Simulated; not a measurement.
The numbers below are computed, except where a source is named.
All-electron atom: Sg III in [Rn] 5f14 6d2 7s2 (not the ground configuration).

Code: a radial shooting solver on a logarithmic mesh with Libxc functionals. Model: non-relativistic Kohn-Sham, r2SCAN, spin-unpolarised, spherical densities, point nucleus; meta-GGA in the generalised Kohn-Sham scheme; relativity is left out, which matters for an element this heavy.

Energy parts (eV):
total: -977681.86
kinetic: 977513.21
electron-nucleus: -2317131.14
Hartree: 376889.40
exchange-correlation: -14953.34

Orbitals (lengths in bohr, moments of r in powers of bohr; r(90%) holds 90 % of the orbital's charge):
orbital  occ.  eigenvalue (eV)  r(90%)       <r^4>
1s          2        -134953.1  0.0253   1.853e-07
2s          2        -24143.67  0.0908  0.00002832
2p          6        -23463.08  0.0804  0.00001742
3s          2        -6403.573   0.212   0.0008711
3p          6        -6060.817   0.205   0.0007453
3d         10        -5420.837   0.183   0.0004621
4s          2        -1763.438   0.431     0.01509
4p          6        -1596.575   0.432     0.01509
4d         10        -1283.865   0.430     0.01460
4f         14        -845.9211   0.414     0.01237
5s          2        -422.7691   0.849      0.2311
5p          6        -351.8038   0.880      0.2657
5d         10        -224.2225   0.962      0.3749
5f         14         -66.7679    1.24       1.057
6s          2         -78.7886    1.87       5.385
6p          6         -57.2980    2.07       8.118
6d          2         -24.9585    2.86       28.97
7s          2         -18.5473    4.45       170.3

The highest occupied level is 7s at -18.547 eV. Summed over all electrons, <r^2> = 71.20 bohr^2, which gives a Langevin (diamagnetic) susceptibility term of -56.4 x 10^-6 cm^3/mol.

Run time: the run behind this took 0.15 s of wall time on one thread (processor not recorded).
